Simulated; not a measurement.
Species: Si46H52 rod of 10 cages (charge 0, multiplicity 1).

All values below come from PBE-D3(BJ)/def2-SVP. No frequencies were computed at this level.

Input:
```yaml
crystal:
  periodic: [false, false, false]
  atoms:
    - { symbol: Si, position_ang: [2.008339, -0.67255, -0.649963] }
    - { symbol: Si, position_ang: [0.664538, -2.018332, 0.682475] }
    - { symbol: Si, position_ang: [0.664986, 0.687559, -2.04612] }
    - { symbol: Si, position_ang: [3.400477, 0.64488, 0.68449] }
    - { symbol: Si, position_ang: [-0.679248, -3.390162, -0.689803] }
    - { symbol: Si, position_ang: [-0.65923, -0.709357, -3.402462] }
    - { symbol: Si, position_ang: [-0.698241, -0.657938, 2.038891] }
    - { symbol: Si, position_ang: [-0.677131, 2.053165, -0.671835] }
    - { symbol: Si, position_ang: [2.030773, 2.043883, -3.358985] }
    - { symbol: Si, position_ang: [1.999186, 2.016907, 2.030724] }
    - { symbol: Si, position_ang: [4.783078, 2.04912, -0.664131] }
    - { symbol: Si, position_ang: [-2.033008, -2.003291, -2.046996] }
    - { symbol: Si, position_ang: [-2.010635, 0.64849, 0.717859] }
    - { symbol: Si, position_ang: [0.681666, 0.709862, 3.375296] }
    - { symbol: Si, position_ang: [0.660779, 3.372327, 0.650537] }
    - { symbol: Si, position_ang: [3.393218, 3.407389, -2.065993] }
    - { symbol: Si, position_ang: [-3.403173, -0.690858, -0.678242] }
    - { symbol: Si, position_ang: [2.008606, 4.74513, -0.696115] }
    - { symbol: Si, position_ang: [-2.007317, -4.735766, 0.656866] }
    - { symbol: Si, position_ang: [-2.05883, -2.032047, 3.370933] }
    - { symbol: Si, position_ang: [3.405844, 3.378312, 3.376098] }
    - { symbol: Si, position_ang: [6.100288, 3.389511, 0.683433] }
    - { symbol: Si, position_ang: [-3.425555, -3.39402, -3.42462] }
    - { symbol: Si, position_ang: [-3.38692, -3.402398, 2.051516] }
    - { symbol: Si, position_ang: [4.763238, 4.717407, -3.407484] }
    - { symbol: Si, position_ang: [4.769473, 4.747537, 2.052998] }
    - { symbol: Si, position_ang: [-4.772937, -2.034372, 0.684917] }
    - { symbol: Si, position_ang: [3.407355, 6.13067, 0.70741] }
    - { symbol: Si, position_ang: [-3.364574, -6.124945, -0.691201] }
    - { symbol: Si, position_ang: [7.490986, 4.744289, -0.706286] }
    - { symbol: Si, position_ang: [-4.739796, -4.722769, -2.012727] }
    - { symbol: Si, position_ang: [6.119247, 6.102446, -2.037734] }
    - { symbol: Si, position_ang: [-6.096391, -3.414844, -0.684119] }
    - { symbol: Si, position_ang: [4.765439, 7.49565, -0.716794] }
    - { symbol: Si, position_ang: [-4.749623, -4.751888, 3.394732] }
    - { symbol: Si, position_ang: [6.136932, 6.086961, 3.410868] }
    - { symbol: Si, position_ang: [-4.756715, -7.434987, 0.692689] }
    - { symbol: Si, position_ang: [8.830381, 6.117746, 0.698642] }
    - { symbol: Si, position_ang: [-6.137944, -6.116999, -3.419463] }
    - { symbol: Si, position_ang: [-6.107202, -6.087845, 2.052625] }
    - { symbol: Si, position_ang: [7.469911, 7.484873, 2.074348] }
    - { symbol: Si, position_ang: [-7.449138, -4.77229, 0.655635] }
    - { symbol: Si, position_ang: [6.100908, 8.81397, 0.714283] }
    - { symbol: Si, position_ang: [-6.11926, -8.813183, -0.692957] }
    - { symbol: Si, position_ang: [-7.484719, -7.463148, -2.039197] }
    - { symbol: Si, position_ang: [-8.855277, -6.123306, -0.680586] }
    - { symbol: H, position_ang: [2.87493, -1.504655, -1.535225] }
    - { symbol: H, position_ang: [1.506239, -2.870279, 1.496109] }
    - { symbol: H, position_ang: [4.20627, -0.158675, 1.542729] }
    - { symbol: H, position_ang: [0.170777, -4.211208, -1.548686] }
    - { symbol: H, position_ang: [0.165144, -1.498619, -4.215425] }
    - { symbol: H, position_ang: [-1.508538, 0.208417, -4.24142] }
    - { symbol: H, position_ang: [-1.551005, 2.867031, -1.526284] }
    - { symbol: H, position_ang: [2.898288, 1.15224, -4.238904] }
    - { symbol: H, position_ang: [1.195966, 2.906056, -4.253098] }
    - { symbol: H, position_ang: [5.600623, 1.195307, -1.506607] }
    - { symbol: H, position_ang: [-2.86276, 1.528958, 1.506165] }
    - { symbol: H, position_ang: [-0.144391, 1.543341, 4.243256] }
    - { symbol: H, position_ang: [1.526332, -0.174543, 4.243256] }
    - { symbol: H, position_ang: [-0.149948, 4.218675, 1.498753] }
    - { symbol: H, position_ang: [-4.250979, 0.197563, -1.514983] }
    - { symbol: H, position_ang: [1.194494, 5.611761, -1.528683] }
    - { symbol: H, position_ang: [-1.211509, -5.617402, 1.525378] }
    - { symbol: H, position_ang: [-2.875161, -1.207216, 4.220545] }
    - { symbol: H, position_ang: [-1.205304, -2.864919, 4.191664] }
    - { symbol: H, position_ang: [2.54851, 4.239834, 4.244415] }
    - { symbol: H, position_ang: [4.234188, 2.574505, 4.194373] }
    - { symbol: H, position_ang: [6.942704, 2.585409, 1.525864] }
    - { symbol: H, position_ang: [-2.559042, -4.229744, -4.219335] }
    - { symbol: H, position_ang: [-4.232849, -2.552694, -4.203314] }
    - { symbol: H, position_ang: [5.578676, 3.896216, -4.216195] }
    - { symbol: H, position_ang: [3.882945, 5.586937, -4.235808] }
    - { symbol: H, position_ang: [-5.583775, -1.170289, 1.503779] }
    - { symbol: H, position_ang: [2.524468, 6.967416, 1.527196] }
    - { symbol: H, position_ang: [-2.548087, -6.985683, -1.528448] }
    - { symbol: H, position_ang: [8.310038, 3.9206, -1.531365] }
    - { symbol: H, position_ang: [6.965993, 6.907176, -2.884394] }
    - { symbol: H, position_ang: [-6.943927, -2.553133, -1.534891] }
    - { symbol: H, position_ang: [3.896116, 8.349602, -1.549663] }
    - { symbol: H, position_ang: [-5.598852, -3.939739, 4.240477] }
    - { symbol: H, position_ang: [-3.933847, -5.600282, 4.209149] }
    - { symbol: H, position_ang: [5.254039, 6.940343, 4.250689] }
    - { symbol: H, position_ang: [6.966877, 5.257607, 4.229014] }
    - { symbol: H, position_ang: [-3.856387, -8.283631, 1.517103] }
    - { symbol: H, position_ang: [9.689532, 5.251264, 1.50256] }
    - { symbol: H, position_ang: [9.650486, 6.951608, -0.105743] }
    - { symbol: H, position_ang: [-5.25178, -6.971419, -4.215075] }
    - { symbol: H, position_ang: [-6.989374, -5.260006, -4.216225] }
    - { symbol: H, position_ang: [-6.965325, -6.944728, 2.873845] }
    - { symbol: H, position_ang: [8.329322, 8.33188, 2.857858] }
    - { symbol: H, position_ang: [-8.313421, -3.922784, 1.505474] }
    - { symbol: H, position_ang: [5.305215, 9.69673, 1.546748] }
    - { symbol: H, position_ang: [6.982654, 9.632009, -0.128965] }
    - { symbol: H, position_ang: [-5.287627, -9.657597, -1.519296] }
    - { symbol: H, position_ang: [-6.949155, -9.664421, 0.125922] }
    - { symbol: H, position_ang: [-8.31603, -8.326892, -2.841454] }
    - { symbol: H, position_ang: [-9.665613, -5.28814, -1.533841] }
    - { symbol: H, position_ang: [-9.656601, -6.954589, 0.17364] }
basis:
  gaussian: { orbitals: def2-svp }
hamiltonian:
  xc: pbe
  dispersion: d3bj
relax:
  max_steps: 150
  f_tol: 0.02
scf:
  lower_state_search: "off"
```

Output:

```
Functional definition: PBE
these checks for a lower state are left out or cut short: stability, starts, cluster_reference, orbital_swaps, neighbouring_geometries, increment
12032 factors; their error is unknown
mean field evaluation 1: about -362923.7568 eV, gradient 4.9e1 eV
mean field evaluation 2: about -362928.7121 eV, gradient 4.1e1 eV
mean field evaluation 4: about -362934.5899 eV, gradient 3.8e0 eV
mean field evaluation 8: about -362934.6190 eV, gradient 7.0e-1 eV
mean field evaluation 16: about -362933.2286 eV, gradient 7.9e-3 eV
mean field -362933.22856708 eV, -13337.5501448623 hartree, gradient 7.1e-6 eV, S^2 0.000000; 0 other end points of the search recorded, 0 dependent functions left out
reference -362933.22871035 eV, -13337.5501501272 hartree; 348, 348 occupied and 740, 740 virtual orbitals, 12032 factors
relax step   1: F+E_penalty+E_count = -362941.26703284 eV  Δ(F+E_penalty+E_count) = +0.000e0 eV  max|allowed force component| = 2.311e0 eV/Å  Δτ_max = 0.0000 Å  (25 SCF iters, accepted)
these checks for a lower state are left out or cut short: stability, starts, cluster_reference, orbital_swaps, neighbouring_geometries, increment
12032 factors; their error is unknown
mean field evaluation 32: about -362935.1370 eV, gradient 7.1e-1 eV
mean field -362935.14013548 eV, -13337.6203937051 hartree, gradient 5.5e-6 eV, S^2 0.000000; 0 other end points of the search recorded, 0 dependent functions left out
reference -362935.14027965 eV, -13337.6203990035 hartree; 348, 348 occupied and 740, 740 virtual orbitals, 12032 factors
relax step   2: F+E_penalty+E_count = -362943.13796621 eV  Δ(F+E_penalty+E_count) = -1.871e0 eV  max|allowed force component| = 7.491e-1 eV/Å  Δτ_max = 0.1333 Å  (21 SCF iters, accepted)
these checks for a lower state are left out or cut short: stability, starts, cluster_reference, orbital_swaps, neighbouring_geometries, increment
12032 factors; their error is unknown
mean field -362935.40368621 eV, -13337.6300790161 hartree, gradient 2.1e-6 eV, S^2 0.000000; 0 other end points of the search recorded, 0 dependent functions left out
reference -362935.40383091 eV, -13337.6300843335 hartree; 348, 348 occupied and 740, 740 virtual orbitals, 12032 factors
relax step   3: F+E_penalty+E_count = -362943.39097152 eV  Δ(F+E_penalty+E_count) = -2.530e-1 eV  max|allowed force component| = 1.798e-2 eV/Å  Δτ_max = 0.0562 Å  (21 SCF iters, accepted)
Total energy: -362943.39111621 eV, -13337.9236116545 hartree
Atom 0 at     2.040047    -0.676434    -0.675985 Å, force     0.001944     0.004318     0.001710 eV/Å
Atom 1 at     0.673899    -2.038308     0.673028 Å, force     0.002757    -0.010579    -0.007342 eV/Å
Atom 2 at     0.677938     0.688658    -2.027659 Å, force     0.003172     0.002713     0.005739 eV/Å
Atom 3 at     3.405319     0.686015     0.675068 Å, force     0.007653    -0.001953    -0.010233 eV/Å
Atom 4 at    -0.689944    -3.398666    -0.681468 Å, force     0.001764    -0.006550     0.000712 eV/Å
Atom 5 at    -0.688569    -0.671749    -3.379235 Å, force     0.003310     0.003736     0.000470 eV/Å
Atom 6 at    -0.687396    -0.677350     2.028380 Å, force    -0.003693     0.000881    -0.014276 eV/Å
Atom 7 at    -0.686884     2.050856    -0.675527 Å, force     0.002155    -0.000868     0.002259 eV/Å
Atom 8 at     2.057554     2.043472    -3.371897 Å, force    -0.001762     0.001192    -0.003294 eV/Å
Atom 9 at     2.040576     2.050392     2.023907 Å, force     0.003580    -0.002730    -0.006721 eV/Å
Atom 10 at     4.776677     2.048210    -0.670243 Å, force    -0.000467    -0.003411     0.001995 eV/Å
Atom 11 at    -2.055221    -2.036596    -2.032521 Å, force     0.002706     0.000829     0.001539 eV/Å
Atom 12 at    -2.049903     0.684557     0.674636 Å, force    -0.001813     0.011006    -0.010418 eV/Å
Atom 13 at     0.682031     0.683450     3.374760 Å, force    -0.002884     0.009040     0.008668 eV/Å
Atom 14 at     0.679832     3.415366     0.672012 Å, force     0.000793     0.006746    -0.007928 eV/Å
Atom 15 at     3.417212     3.413530    -2.023723 Å, force    -0.002803     0.000523     0.005287 eV/Å
Atom 16 at    -3.417001    -0.675096    -0.677747 Å, force     0.000757     0.002125     0.006315 eV/Å
Atom 17 at     2.052849     4.776738    -0.672819 Å, force    -0.002026     0.009106     0.000317 eV/Å
Atom 18 at    -2.053528    -4.768764     0.662743 Å, force     0.008457    -0.001247    -0.000978 eV/Å
Atom 19 at    -2.051021    -2.048342     3.369382 Å, force    -0.000044    -0.003125     0.012325 eV/Å
Atom 20 at     3.405347     3.410427     3.375689 Å, force    -0.010364    -0.006741     0.007441 eV/Å
Atom 21 at     6.137877     3.416965     0.676817 Å, force     0.006137    -0.005496    -0.000916 eV/Å
Atom 22 at    -3.416139    -3.404496    -3.382007 Å, force     0.003069    -0.004323    -0.008268 eV/Å
Atom 23 at    -3.416851    -3.407581     2.016872 Å, force    -0.000142    -0.006140    -0.002911 eV/Å
Atom 24 at     4.772158     4.773841    -3.388457 Å, force    -0.006933    -0.001197    -0.004096 eV/Å
Atom 25 at     4.773457     4.773308     2.031666 Å, force     0.000101    -0.000071    -0.005742 eV/Å
Atom 26 at    -4.781507    -2.042383     0.668157 Å, force     0.002863    -0.002886    -0.003630 eV/Å
Atom 27 at     3.421832     6.140255     0.673961 Å, force    -0.012990    -0.000326     0.002700 eV/Å
Atom 28 at    -3.422631    -6.133485    -0.680463 Å, force     0.007088    -0.004577    -0.002026 eV/Å
Atom 29 at     7.501379     4.779625    -0.675625 Å, force     0.010943    -0.006160    -0.000583 eV/Å
Atom 30 at    -4.780554    -4.770703    -2.036349 Å, force     0.006154    -0.002324     0.003663 eV/Å
Atom 31 at     6.136017     6.135378    -2.034831 Å, force     0.008535     0.003021     0.000756 eV/Å
Atom 32 at    -6.141579    -3.409944    -0.682177 Å, force    -0.000466    -0.002585     0.004801 eV/Å
Atom 33 at     4.784937     7.505755    -0.676363 Å, force    -0.008474    -0.001387    -0.001353 eV/Å
Atom 34 at    -4.769359    -4.767764     3.383345 Å, force     0.004583    -0.004628     0.009261 eV/Å
Atom 35 at     6.133912     6.125813     3.394025 Å, force     0.006116     0.003187     0.009670 eV/Å
Atom 36 at    -4.778667    -7.498799     0.675888 Å, force     0.004889    -0.007437     0.006282 eV/Å
Atom 37 at     8.862154     6.135447     0.687479 Å, force     0.011692     0.002321    -0.002444 eV/Å
Atom 38 at    -6.139409    -6.138402    -3.387917 Å, force    -0.000662    -0.002706    -0.008541 eV/Å
Atom 39 at    -6.134225    -6.128830     2.030650 Å, force    -0.005585    -0.001510    -0.002025 eV/Å
Atom 40 at     7.500581     7.493197     2.049032 Å, force     0.008395     0.005626     0.002447 eV/Å
Atom 41 at    -7.500874    -4.773253     0.672117 Å, force    -0.009869    -0.003043     0.006540 eV/Å
Atom 42 at     6.150356     8.859166     0.684422 Å, force     0.005635     0.012860     0.000512 eV/Å
Atom 43 at    -6.131672    -8.867179    -0.681271 Å, force    -0.006654    -0.001690    -0.008601 eV/Å
Atom 44 at    -7.498564    -7.507502    -2.035584 Å, force    -0.005676    -0.000211    -0.001778 eV/Å
Atom 45 at    -8.858610    -6.143668    -0.678724 Å, force    -0.017982    -0.002985    -0.001806 eV/Å
Atom 46 at     2.896456    -1.534564    -1.579823 Å, force    -0.000575    -0.001298     0.004356 eV/Å
Atom 47 at     1.531833    -2.899614     1.572225 Å, force    -0.001848    -0.002455    -0.000588 eV/Å
Atom 48 at     4.259216    -0.174656     1.578953 Å, force    -0.001260     0.001530    -0.001532 eV/Å
Atom 49 at     0.172879    -4.249961    -1.585604 Å, force    -0.002782    -0.003954     0.002132 eV/Å
Atom 50 at     0.176594    -1.534892    -4.265345 Å, force    -0.004671    -0.000963     0.000979 eV/Å
Atom 51 at    -1.552670     0.197638    -4.260151 Å, force     0.001915    -0.001237    -0.001186 eV/Å
Atom 52 at    -1.550822     2.904175    -1.576536 Å, force     0.004747     0.005501     0.000928 eV/Å
Atom 53 at     2.931227     1.168905    -4.238529 Å, force    -0.004819     0.000291     0.000775 eV/Å
Atom 54 at     1.205693     2.903320    -4.273634 Å, force    -0.001402     0.001207     0.000696 eV/Å
Atom 55 at     5.634202     1.188523    -1.571442 Å, force     0.001648     0.001673     0.002955 eV/Å
Atom 56 at    -2.911109     1.544167     1.572174 Å, force     0.001758     0.001386     0.003856 eV/Å
Atom 57 at    -0.177307     1.548593     4.264657 Å, force    -0.000865    -0.004894    -0.000709 eV/Å
Atom 58 at     1.554071    -0.181314     4.252581 Å, force    -0.005763    -0.002318    -0.002250 eV/Å
Atom 59 at    -0.176544     4.275507     1.573419 Å, force    -0.001478     0.002484     0.001263 eV/Å
Atom 60 at    -4.276058     0.187465    -1.574818 Å, force     0.003413    -0.000213     0.000937 eV/Å
Atom 61 at     1.199727     5.638310    -1.576240 Å, force    -0.002045     0.000189    -0.000767 eV/Å
Atom 62 at    -1.192381    -5.624553     1.563937 Å, force    -0.002190    -0.003483     0.001536 eV/Å
Atom 63 at    -2.915750    -1.190433     4.261188 Å, force     0.002485    -0.001047    -0.003722 eV/Å
Atom 64 at    -1.181834    -2.917204     4.246134 Å, force    -0.005946    -0.001215    -0.001188 eV/Å
Atom 65 at     2.539721     4.275441     4.259556 Å, force     0.003514    -0.000462    -0.001362 eV/Å
Atom 66 at     4.264435     2.539010     4.259702 Å, force     0.002669     0.006566    -0.002440 eV/Å
Atom 67 at     7.000513     2.562269     1.577432 Å, force     0.003645     0.000047    -0.002289 eV/Å
Atom 68 at    -2.547064    -4.269097    -4.262704 Å, force     0.000034     0.002564    -0.000892 eV/Å
Atom 69 at    -4.282539    -2.543588    -4.269094 Å, force     0.003627     0.000815     0.002392 eV/Å
Atom 70 at     5.621358     3.898173    -4.277617 Å, force     0.001431     0.003603     0.004150 eV/Å
Atom 71 at     3.890917     5.629065    -4.266393 Å, force     0.001993    -0.002824     0.001556 eV/Å
Atom 72 at    -5.641267    -1.186236     1.570563 Å, force    -0.001273    -0.002588    -0.001802 eV/Å
Atom 73 at     2.563798     7.002726     1.571635 Å, force     0.000703     0.001778     0.000146 eV/Å
Atom 74 at    -2.569001    -6.998254    -1.580002 Å, force     0.003246     0.002034    -0.001109 eV/Å
Atom 75 at     8.357293     3.903218    -1.561567 Å, force    -0.000450    -0.001756     0.000746 eV/Å
Atom 76 at     7.019969     7.016555    -2.888877 Å, force     0.001425    -0.000723     0.003826 eV/Å
Atom 77 at    -7.003219    -2.550776    -1.579461 Å, force    -0.004691    -0.005393     0.000323 eV/Å
Atom 78 at     3.909349     8.363488    -1.561537 Å, force     0.000751    -0.000735     0.003971 eV/Å
Atom 79 at    -5.615268    -3.889051     4.272768 Å, force    -0.002916    -0.007671    -0.003413 eV/Å
Atom 80 at    -3.888212    -5.624479     4.260164 Å, force    -0.001723     0.007196    -0.001542 eV/Å
Atom 81 at     5.259595     6.976536     4.282702 Å, force     0.002210     0.000843    -0.002885 eV/Å
Atom 82 at     6.988521     5.246160     4.274171 Å, force    -0.003746     0.003564    -0.004850 eV/Å
Atom 83 at    -3.900163    -8.351374     1.562920 Å, force     0.004643     0.005685     0.001717 eV/Å
Atom 84 at     9.746449     5.270462     1.552292 Å, force    -0.003729     0.000661    -0.003494 eV/Å
Atom 85 at     9.746283     7.005900    -0.172458 Å, force    -0.002271    -0.003891     0.003010 eV/Å
Atom 86 at    -5.265660    -6.996200    -4.270608 Å, force     0.003965     0.009959     0.001748 eV/Å
Atom 87 at    -6.995507    -5.265997    -4.273626 Å, force    -0.001315    -0.006901     0.003429 eV/Å
Atom 88 at    -7.018161    -7.012657     2.881786 Å, force    -0.003252     0.003534     0.000700 eV/Å
Atom 89 at     8.375290     8.365159     2.921345 Å, force    -0.000713     0.000793    -0.001723 eV/Å
Atom 90 at    -8.355146    -3.895608     1.558268 Å, force    -0.005136    -0.003472     0.000953 eV/Å
Atom 91 at     5.294681     9.754882     1.546641 Å, force    -0.001205    -0.004404    -0.004383 eV/Å
Atom 92 at     7.029943     9.731565    -0.178186 Å, force    -0.006742     0.000335     0.001000 eV/Å
Atom 93 at    -5.266919    -9.742418    -1.555579 Å, force     0.001819     0.003323     0.007461 eV/Å
Atom 94 at    -6.993118    -9.760401     0.178082 Å, force     0.003126     0.004922    -0.000590 eV/Å
Atom 95 at    -8.371648    -8.385506    -2.903702 Å, force    -0.001473     0.007766     0.000030 eV/Å
Atom 96 at    -9.745542    -5.287539    -1.549491 Å, force    -0.001308    -0.003025     0.002100 eV/Å
Atom 97 at    -9.738611    -7.009981     0.189369 Å, force    -0.001136     0.006332    -0.000450 eV/Å
Dipole moment:    -0.004013     0.002352     0.001272 e Å
Checks for a lower state left out: stability, starts, cluster_reference, orbital_swaps, neighbouring_geometries, increment
```

Cost: around 17 core-minutes (rough).
